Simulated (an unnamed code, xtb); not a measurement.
One start, two levels: CH6Cl2Si2 (intended: SMILES C[Si]([SiH3])(Cl)Cl), bond Si2-Cl4 stretched by 0.9 A.

```xyz
11

C      0.6802    -1.3920     0.6882
Si    -0.6878    -0.2357     0.1642
Si     0.1802     1.4547    -1.0072
Cl    -2.0715     0.8410     2.5904
Cl    -2.0635    -1.2730    -1.0246
H      0.2505    -2.2327     1.2705
H      1.1932    -1.7890    -0.2116
H      1.4093    -0.8408     1.3168
H     -0.8977     2.3655    -1.4199
H      0.8602     0.9221    -2.1971
H      1.1469     2.1799    -0.1698
```
Charge 0, spin multiplicity 1.

With GFN2-xTB as run in xtb 6.7.1 the first stationary point (minimum) lies 44.2 kcal/mol below the start; the intended bonds are there; point group Cs.

Question: What does B3LYP (VWN5)-D3(BJ)/def2-TZVP, restricted as run in the unnamed code give from the same start?

Answer: The same connectivity: the first stationary point (minimum) lies 54.1 kcal/mol below the start; the intended bonds are there; point group Cs.
Distances (Å): C1–Si2 1.860, C1–H6 1.091, C1–H7 1.092, C1–H8 1.092, Si2–Si3 2.340, Si2–Cl4 2.074, Si2–Cl5 2.074, Si3–H9 1.480, Si3–H10 1.483, Si3–H11 1.483; angles (°): Si2–C1–H6 110.3, Si2–C1–H7 110.2, Si2–C1–H8 110.2, H6–C1–H7 108.6, H6–C1–H8 108.6, H7–C1–H8 108.8, C1–Si2–Si3 115.7, C1–Si2–Cl4 108.4, C1–Si2–Cl5 108.4, Si3–Si2–Cl4 108.0, Si3–Si2–Cl5 108.0, Cl4–Si2–Cl5 108.1, Si2–Si3–H9 109.3, Si2–Si3–H10 109.4 (the first ones only).  Bonds are judged by distance (1.2 times the sum of covalent radii, 1.32 for bridging hydrogen, 1.5 where pieces are held stiffly; atoms across a flat four-ring of two O, N, S or halogen bridges, and doubly bridged s-block atoms, are not joined).
